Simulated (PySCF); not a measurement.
# A survey of 19F NMR shifts

No relativistic terms, in vacuum, fast rotation and ring inversion assumed for equivalent nuclei, single conformer. Geometry from GFN2-xTB; GIAO PBE0/pcSseg-1 shieldings; PySCF 2.14.

Shieldings were converted by a linear fit to measured shifts: 19F (scatter 6.0 ppm rms, 7.0 ppm with the 5 outliers that the fit left out vs CFCl3, solution or neat liquid, with a term for F on sp3 carbon). Occasional misses reach two or three times the rms, and more in compound classes unlike the fitted ones.

Question: Give the 19F shifts of `C[SiH2]c1c(F)cnn1[SiH3]`, `CCO[C@@H](F)[C@@H]1O[C@H]1F`, `CC/C(=C/[SiH2]CF)C[SiH3]`, `OC[C@@H]1[C@@H](F)O[C@@H]1CF`, `CC[Si@@H]1C[C@@H](F)C[C@@H]1[SiH3]`, `CC[C@@H]1O[C@@H]1OC(F)F`.

Answer: 
```tsv
compound	environment	δ (ppm)
C[SiH2]c1c(F)cnn1[SiH3]	aryl fluorine	-170.1
[CH3:1][CH2:2][O:3][C@@H:4]([F:5])[C@@H:6]1[O:7][C@H:8]1[F:9]	F5: fluorine on an sp3 carbon	-138.3
[CH3:1][CH2:2][O:3][C@@H:4]([F:5])[C@@H:6]1[O:7][C@H:8]1[F:9]	F9: fluorine on an sp3 carbon	-155.8
CC/C(=C/[SiH2]CF)C[SiH3]	fluorine on an sp3 carbon	-266.3
[OH:1][CH2:2][C@@H:3]1[C@@H:4]([F:5])[O:6][C@@H:7]1[CH2:8][F:9]	F5: fluorine on an sp3 carbon	-101.9
[OH:1][CH2:2][C@@H:3]1[C@@H:4]([F:5])[O:6][C@@H:7]1[CH2:8][F:9]	F9: fluorine on an sp3 carbon	-235.3
CC[Si@@H]1C[C@@H](F)C[C@@H]1[SiH3]	fluorine on an sp3 carbon	-172.3
[CH3:1][CH2:2][C@@H:3]1[O:4][C@@H:5]1[O:6][CH:7]([F:8])[F:9]	F9: fluorine of a CF2 group	-83.4
[CH3:1][CH2:2][C@@H:3]1[O:4][C@@H:5]1[O:6][CH:7]([F:8])[F:9]	F8: fluorine of a CF2 group	-90.9
```

Cost: 6 timed runs behind this (PBE0/pcSseg-1 NMR shielding; inputs of 17 to 24 atoms) took 36 s to 2.2 min of wall time each (median 59 s), on one thread of various Arm Neoverse and Intel Xeon processors. The hosts were shared with other jobs, which can slow a run.
